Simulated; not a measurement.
A set of 12 reactions (group exchange), with CCSD(T)/CBS values in kJ/mol:

```tsv
reaction	ΔE
`BS` + `CCC#CCCCCC` → `CCCBS` + `CCC#CCC`	-36.1
`CCCCCCCCCCO` + CH₄ → `CCCCCO` + `CCCCCC`	9.8
`O[SiH]([SiH3])Cl` + `C=C[SiH2]O` → `C=C[Si@H](O)[Si@@H](O)Cl` + SiH₄	4.4
`N[Si@@H]1[SiH2][C@H]1[SiH3]` + `OC(F)[SeH]` → `OC(F)([SiH3])[SeH]` + `N[SiH]1C[SiH2]1`	59.3
`N=C([SiH3])CCl` + `C=NC` → `C/N=C\CCl` + `N=C[SiH3]`	21.7
`FC[SiH2][SiH3]` + `C=CCI` → `FC[SiH2]CI` + `C=C[SiH3]`	-27.0
`N[SiH](S)CCl` + `C[SiH2]C` → `C[SiH2]CCCl` + `N[SiH2]S`	47.4
`F[SiH2][SbH2]` + `C#CN` → `N[SiH2][SbH2]` + `C#CF`	164.4
`C#C[Se][SiH3]` + `C=C[SiH2]N` → `N[SiH2][Se][SiH3]` + `C#CC=C`	-108.9
`CO[SiH](C)[SeH]` + `NBF` → `NB(F)[SeH]` + `CO[SiH2]C`	32.7
`CC(=O)CC(=O)c1ccccc1` + `CC=C(C)C` → `CC(=O)CCC=C(C)C` + `O=Cc1ccccc1`	19.5
`B[SeH]` + `[SiH3]Br` → `[SeH][SiH2]Br` + BH₃	35.4
```

Gas-phase electronic energies from the program, PBE0-D4/def2-TZVP geometries. CCSD(T)/CBS adds triple-zeta CCSD(T) − MP2 to the extrapolated MP2 energy (def2 sets, frozen cores). This one scheme is used for every species. DFT in def2-TZVPP. def2 core potentials past Kr. For Br, I, Sb, Se outer-core shells are correlated without core-valence functions, which leaves a few kJ/mol of doubt a bond. Scalar relativity is left out up to krypton. Each species was taken in one conformer, which may not be the lowest.

Q: Give the mean, mean absolute and largest difference (level minus CCSD(T)/CBS, kJ/mol) for: PBE-D4, PBE0-D4, ωB97M-V, B2PLYP, PBE, r2SCAN, PBE0, HF/def2-TZVPP, SCS-MP2/def2-TZVPP, CCSD/def2-TZVPP, CCSD(T)/def2-TZVPP, HF/def2-QZVPP, MP2/def2-QZVPP, SCS-MP2/def2-QZVPP. (Estimate.)

A: the program gave:
| level | mean | mean absolute | largest |
| --- | --- | --- | --- |
| PBE-D4 | 0.4 | 5.5 | 18.7 |
| PBE0-D4 | 0.2 | 3.5 | 14.1 |
| ωB97M-V | -0.6 | 1.9 | -4.0 |
| B2PLYP | -0.1 | 2.7 | -6.8 |
| PBE | 0.0 | 6.2 | 20.8 |
| r2SCAN | 0.4 | 4.6 | 10.4 |
| PBE0 | -0.2 | 4.5 | 15.8 |
| HF/def2-TZVPP | -1.8 | 6.9 | -14.0 |
| SCS-MP2/def2-TZVPP | 0.1 | 2.5 | 8.7 |
| CCSD/def2-TZVPP | 0.1 | 2.7 | 7.3 |
| CCSD(T)/def2-TZVPP | 0.7 | 2.3 | 6.9 |
| HF/def2-QZVPP | -1.8 | 7.3 | -14.0 |
| MP2/def2-QZVPP | 0.6 | 2.2 | -5.1 |
| SCS-MP2/def2-QZVPP | -0.2 | 2.4 | 5.3 |

The largest T1 diagnostic in the set is 0.015, for `BS` (customary mark 0.02).

CCSD(T)/CBS is a level of theory with its own doubt, and the functionals carry their triple-zeta basis error, so these figures describe this set and don't rank the functionals.

Wall times of runs on species here (4 to 33 atoms): PBE-D4/def2-TZVPP single point (48 runs), 0.3 to 12 s each on 2 to 10 threads, plus one NVIDIA H100 GPU for 10 of the runs; wB97M-V/def2-TZVPP single point (48 runs), 0.9 to 36 s each on 2 to 10 threads, plus one NVIDIA H100 GPU for 10 of the runs; PBE0-D4/def2-TZVP relaxation (48 runs), 0.85 s to 2.7 min each on 2 to 10 threads, plus one NVIDIA H100 GPU for 12 of the runs; PBE0-D4/def2-TZVP vibrational analysis (29 runs), 1.7 s to 5.5 min each on 2 to 4 threads, plus one NVIDIA H100 GPU for one of the runs. They ran on various AMD EPYC, Arm Neoverse and Intel Xeon processors (where recorded). Some hosts and some GPUs were shared, so the times are rough. The program was a development build.
